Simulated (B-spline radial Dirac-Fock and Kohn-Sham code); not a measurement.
## Compton profile of Ac³¹⁺

System: Ac³¹⁺, 1s2 2s2 2p6 3s2 3p6 3d10 4s2 4p6 4d10 4f12.

The run's input, task.json:

```json
{"items": [{
  "Z": 89,
  "q": 31,
  "cfg": [[1, 0, 2], [2, 0, 2], [2, 1, 6], [3, 0, 2], [3, 1, 6], [3, 2, 10], [4, 0, 2], [4, 1, 6], [4, 2, 10], [4, 3, 12]],
  "A": 227,
  "rrms": 5.6697,
  "do": ["scatter"],
  "s": [0.0, 0.07, 0.09, 0.11, 0.14, 0.17, 0.22, 0.27, 0.34, 0.42, 0.53, 0.66, 0.83, 1.03, 1.29, 1.62, 2.03, 2.53, 3.17, 3.97, 4.97, 6.22, 7.78],
  "pz": [0, 0.1, 0.2, 0.3, 0.4, 0.5, 0.6, 0.8, 1.0, 1.2, 1.4, 1.6, 1.8, 2.0, 2.5, 3.0, 4.0, 5.0, 7.0, 10.0, 15.0, 20.0, 30.0, 40.0, 60.0, 100.0],
  "hv_scatter": [1000, 2000, 5000, 8047.8, 17479.3, 200000, 500000, 1000000]
}]}
```

Launch: `python xray_run.py task.json out`

The computed values come from a radial atomic solver: the impulse approximation on relativistic Hartree-Fock (Dirac-Fock) wave functions, averaged over the configuration. pz is in atomic units of momentum; subshell profiles are per electron, for a selection of subshells; open shells are spread over both j values by their weights.

| pz | J total | J 2s1/2 | J 4s1/2 | J 4d5/2 | J 4f7/2 |
| --- | --- | --- | --- | --- | --- |
| 0 | 2.653 | 0.0280 | 0.119 | 0.0611 | 0.0473 |
| 0.6 | 2.645 | 0.0280 | 0.116 | 0.0611 | 0.0473 |
| 0.8 | 2.639 | 0.0279 | 0.113 | 0.0611 | 0.0473 |
| 1 | 2.632 | 0.0279 | 0.110 | 0.0611 | 0.0473 |
| 1.2 | 2.622 | 0.0279 | 0.106 | 0.0611 | 0.0473 |
| 1.4 | 2.611 | 0.0278 | 0.102 | 0.0611 | 0.0473 |
| 1.6 | 2.598 | 0.0278 | 0.0977 | 0.0611 | 0.0473 |
| 1.8 | 2.583 | 0.0277 | 0.0928 | 0.0611 | 0.0473 |
| 2 | 2.566 | 0.0276 | 0.0876 | 0.0610 | 0.0473 |
| 2.5 | 2.515 | 0.0274 | 0.0739 | 0.0607 | 0.0473 |
| 3 | 2.452 | 0.0272 | 0.0604 | 0.0601 | 0.0472 |
| 4 | 2.284 | 0.0266 | 0.0371 | 0.0572 | 0.0467 |
| 5 | 2.070 | 0.0258 | 0.0222 | 0.0513 | 0.0453 |
| 7 | 1.581 | 0.0239 | 0.0131 | 0.0329 | 0.0383 |
| 10 | 0.9841 | 0.0203 | 0.0116 | 0.0103 | 0.0226 |
| 15 | 0.4996 | 0.0138 | 0.00310 | 0.00262 | 0.00638 |
| 20 | 0.2866 | 0.00822 | 0.00128 | 0.00239 | 0.00160 |
| 30 | 0.1149 | 0.00230 | 0.000779 | 0.000831 | 0.000117 |
| 40 | 0.05491 | 0.000830 | 0.000178 | 0.000201 | 1.19e-05 |
| 60 | 0.01798 | 0.000662 | 3.94e-05 | 1.42e-05 | < 1e-6 |
| 100 | 0.004160 | 0.000309 | 2.18e-05 | < 1e-6 | < 1e-6 |

J(0) = 2.653. The 4d5/2 subshell gives the largest part, 14 %.

Mean momentum ⟨p⟩ by subshell (a.u.): 1s1/2 105, 2s1/2 37.2, 2p1/2 48.4, 2p3/2 39.8, 3s1/2 18.6, 3p1/2 22.1, 3p3/2 19.5, 3d3/2 23.5, 3d5/2 22.7, 4s1/2 10.1, 4p1/2 11.3, 4p3/2 10.3, 4d3/2 11.7, 4d5/2 11.3, 4f5/2 12.5, 4f7/2 12.3.
